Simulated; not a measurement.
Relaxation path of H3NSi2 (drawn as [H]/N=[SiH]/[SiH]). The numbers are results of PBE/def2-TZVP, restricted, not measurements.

```xyz
6

Si    -0.2586     0.4138    -0.0846
N     -1.1945    -0.7960     0.4104
Si     1.9029     0.4541     0.4769
H     -0.8251     1.4927    -0.9076
H     -2.1906    -0.8151     0.1514
H      2.5658    -0.7495    -0.0465
```
Charge 0, spin multiplicity 1.

Energy above the end point at the optimiser's evaluations (trial steps that it rejected included):

```
evaluation | kcal/mol
        1 | ############################## 39.38
        4 | ####################### 30.70
        8 | ###################### 28.79
       11 | ################### 24.79
       14 | ######## 11.01
       18 | ####### 9.47
       21 | ####### 9.79
       25 | # 1.80
       28 |  0.19
       31 |  0.02
       35 |  0.00
       38 |  0.00
```

Distances along the way (Å):

| evaluation | Si1–Si3 | N2–Si3 |
|---|---|---|
| 1 | 2.23 | 3.34 |
| 8 | 2.34 | 3.14 |
| 15 | 2.42 | 1.91 |
| 23 | 2.81 | 1.82 |
| 30 | 3.11 | 1.76 |
| 38 | 3.12 | 1.76 |

Outcome: it rearranges (lost Si1–Si3; formed N2–Si3); minimum (Cs). Another start of this set ends 34.5 kcal/mol lower at this level (bonds 3 H–Si, 2 N–Si; C3v).
